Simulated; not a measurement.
Geometry (Å), basis def2-TZVP:
```xyz
3

Be    -0.01925    -0.00959    -1.43692
O     -0.01747     0.00696    -0.01170
Be    -0.01587     0.02361     1.41351
```

Output of a run of the program:

```
Functional definition: B3LYP
integrals: 0.01 GiB planned
433 factors; their error is unknown
mean field: 0.16 GiB planned
mean field evaluation 1: about -2842.7322 eV, gradient 4.9e1 eV
mean field evaluation 2: about -2792.5567 eV, gradient 1.1e2 eV
mean field evaluation 4: about -2851.1441 eV, gradient 3.3e-1 eV
mean field evaluation 8: about -2851.1470 eV, gradient 5.4e-3 eV
mean field -2851.14699531 eV, -104.7777195008 hartree, gradient 8.8e-6 eV, S^2 2.001437; 0 other end points of the search recorded, 0 dependent functions left out
the calculation of the forces begins
reference -2851.14719858 eV, -104.7777269707 hartree; 9, 7 occupied and 60, 62 virtual orbitals, 433 factors
relax step   1: F+E_penalty+E_count = -2851.26130894 eV  Δ(F+E_penalty+E_count) = +0.000e0 eV  max|allowed force component| = 6.019e-1 eV/Å  Δτ_max = 0.0000 Å  (30 SCF iters, accepted)
these checks for a lower state are left out or cut short: starts, cluster_reference, orbital_swaps, neighbouring_geometries, increment
integrals: 0.01 GiB planned
433 factors; their error is unknown
mean field: 0.16 GiB planned
mean field evaluation 16: about -2851.1532 eV, gradient 4.6e-1 eV
mean field -2851.15591973 eV, -104.7780474673 hartree, gradient 1.7e-5 eV, S^2 2.001410; 0 other end points of the search recorded, 0 dependent functions left out
the calculation of the forces begins
reference -2851.15612242 eV, -104.7780549159 hartree; 9, 7 occupied and 60, 62 virtual orbitals, 433 factors
relax step   2: F+E_penalty+E_count = -2851.27025643 eV  Δ(F+E_penalty+E_count) = -8.947e-3 eV  max|allowed force component| = 2.559e-1 eV/Å  Δτ_max = 0.0104 Å  (31 SCF iters, accepted)
these checks for a lower state are left out or cut short: starts, cluster_reference, orbital_swaps, neighbouring_geometries, increment
integrals: 0.01 GiB planned
433 factors; their error is unknown
mean field: 0.16 GiB planned
mean field -2851.15783605 eV, -104.7781178905 hartree, gradient 1.6e-5 eV, S^2 2.001391; 0 other end points of the search recorded, 0 dependent functions left out
the calculation of the forces begins
reference -2851.15803831 eV, -104.7781253235 hartree; 9, 7 occupied and 60, 62 virtual orbitals, 433 factors
relax step   3: F+E_penalty+E_count = -2851.27213563 eV  Δ(F+E_penalty+E_count) = -1.879e-3 eV  max|allowed force component| = 9.324e-3 eV/Å  Δτ_max = 0.0076 Å  (30 SCF iters, accepted)
these checks for a lower state are left out or cut short: starts, cluster_reference, orbital_swaps, neighbouring_geometries, increment
integrals: 0.01 GiB planned
433 factors; their error is unknown
mean field: 0.16 GiB planned
mean field evaluation 32: about -2851.1560 eV, gradient 6.5e-2 eV
mean field -2851.15783109 eV, -104.7781177082 hartree, gradient 2.9e-5 eV, S^2 2.001393; 0 other end points of the search recorded, 0 dependent functions left out
the calculation of the forces begins
reference -2851.15803338 eV, -104.7781251423 hartree; 9, 7 occupied and 60, 62 virtual orbitals, 433 factors
relax step   4: F+E_penalty+E_count = -2851.27213505 eV  Δ(F+E_penalty+E_count) = +5.813e-7 eV  max|allowed force component| = 1.038e-2 eV/Å  Δτ_max = 0.0006 Å  (22 SCF iters, rejected (line search))
these checks for a lower state are left out or cut short: starts, cluster_reference, orbital_swaps, neighbouring_geometries, increment
integrals: 0.01 GiB planned
433 factors; their error is unknown
mean field: 0.16 GiB planned
mean field -2851.15783637 eV, -104.7781179025 hartree, gradient 2.5e-5 eV, S^2 2.001392; 0 other end points of the search recorded, 0 dependent functions left out
the calculation of the forces begins
reference -2851.15803865 eV, -104.7781253360 hartree; 9, 7 occupied and 60, 62 virtual orbitals, 433 factors
relax step   5: F+E_penalty+E_count = -2851.27213806 eV  Δ(F+E_penalty+E_count) = -2.429e-6 eV  max|allowed force component| = 3.366e-5 eV/Å  Δτ_max = 0.0003 Å  (21 SCF iters, accepted)
integrals: 0.01 GiB planned
433 factors; their error is unknown
mean field: 0.16 GiB planned
mean field -2851.15783637 eV, -104.7781179025 hartree, gradient 2.5e-5 eV, S^2 2.001392; 1 other end points of the search recorded, 0 dependent functions left out
the calculation of the forces begins
reference -2851.15803865 eV, -104.7781253360 hartree; 9, 7 occupied and 60, 62 virtual orbitals, 433 factors
Total energy: -2851.27234034 eV, -104.7823258456 hartree
Atom 0 at    -0.019212    -0.009395    -1.419225 Å, force     0.000017    -0.000009    -0.000018 eV/Å
Atom 1 at    -0.017504     0.006978    -0.011705 Å, force    -0.000034     0.000017     0.000000 eV/Å
Atom 2 at    -0.015879     0.023394     1.395815 Å, force     0.000017    -0.000008     0.000018 eV/Å
Dipole moment:    -0.000004     0.000002    -0.000000 e Å
```

**Question.** Write an input that produces this run.

**Answer.** One answer among several that fit: 
Input:
```yaml
crystal:
  periodic: [false, false, false]
  atoms:
    - {symbol: Be, position_ang: [-0.01924945, -0.00959338, -1.43692385]}
    - {symbol: O, position_ang: [-0.01747140, 0.00696224, -0.01170030]}
    - {symbol: Be, position_ang: [-0.01587419, 0.02360819, 1.41350936]}
basis:
  gaussian:
    orbitals: def2-TZVP
hamiltonian:
  xc: b3lyp
  dispersion: d3bj
magnetization: {spin_polarized: true, initial_magnetization: 2}
relax: {f_tol: 0.002, max_steps: 150}
```
